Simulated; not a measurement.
Born–Oppenheimer molecular dynamics of BCl2H4N (8 atoms, charge 0, multiplicity 1). It starts at the highest image of a converged band. Of that band: The profile has 2 maxima (images 4, 6) with wells between them (image 5): this band takes more than one step, which may be the mechanism or a detour left from its start path. Neighbouring images differ by up to 1.7 eV, so the band resolves the path poorly. A vibrational analysis at the climbing image gives one clearly imaginary mode, 1290i cm⁻¹: a first-order saddle point.

These are results of RKS PBE-D4/6-31G* in the program, not measurements.

```
ensemble                      : NVE (velocity Verlet)
time step                     : 0.5 fs
steps asked                   : 200
starting velocities drawn for : 100 K
seed                          : 6429
```

First frame:

```xyz
8
Properties=species:S:1:pos:R:3
B -0.084 0.184 0.263
N -0.078 0.216 1.808
H -0.862 -0.236 2.282
H 0.821 0.052 2.267
Cl 1.538 -0.117 -0.488
Cl -1.546 -0.606 -0.461
H -0.304 1.562 0.040
H -0.276 1.400 1.020
```

Question: What does the run give?

Answer: All steps were run.

```yaml
steps_done: 200
time_covered: 100 fs
mean_temperature_over_the_second_half: 1397 K
spread_of_the_potential_energy_over_the_second_half: 31.7 meV per atom
mean_potential_energy_of_the_second_half_above_the_start: -125.9 meV per atom
```

The conserved energy stayed within 1.1 meV per atom of its start (net change 0.16 meV per atom), so the integration is sound. The kinetic energy rose, since the run started high on the potential surface and went downhill. It ends in pieces (BCl2H + H3N), so much of that is their flight and rotation, not heat. A run of 0.1 ps of so small a system gives no equilibrium averages. The orbitals stay closed-shell, which can raise the energy where a bond breaks towards radicals; this wasn't checked here.

Question: What happens to the structure?

Answer: Between its relaxed ends the band would form B1–H7, N2–H8 and break H7–H8. These pairs go: B1–H7 1.41 → 1.26 Å, N2–H8 1.44 → 1.16 Å, H7–H8 0.99 → 3.36 Å. In the last frame they stand as after the step (other bonds may differ from the relaxed reactants and products). Also parted: B1–N2 1.55 → 2.23 Å. It ends as BCl2H + H3N. Pairs count as bonded within 1.25 times the sum of covalent radii (0.12 Å more for H–H). This is one draw of velocities; another would differ in detail.

Question: How do temperature and energy run in time?

Answer: 
| time (fs) | T (K) | potential energy less start (eV) | conserved less start (meV/atom) |
| --- | --- | --- | --- |
| 0 | 100 | 0.000 | 0.00 |
| 8 | 229 | -0.099 | 0.11 |
| 16 | 1782 | -1.310 | -0.65 |
| 24 | 1561 | -1.136 | -0.33 |
| 32 | 1319 | -0.948 | -0.37 |
| 40 | 363 | -0.202 | 0.29 |
| 48 | 969 | -0.675 | -0.13 |
| 56 | 1609 | -1.177 | -0.84 |
| 64 | 1548 | -1.128 | -0.62 |
| 72 | 1142 | -0.809 | -0.13 |
| 80 | 1249 | -0.890 | 0.12 |
| 88 | 2135 | -1.583 | -0.59 |
| 96 | 1348 | -0.970 | -0.19 |

The run took 5.5 min on 1 thread of Intel(R) Xeon(R) Platinum 8488C (Sapphire Rapids), with other jobs on the host, peak memory 0.12 GiB.
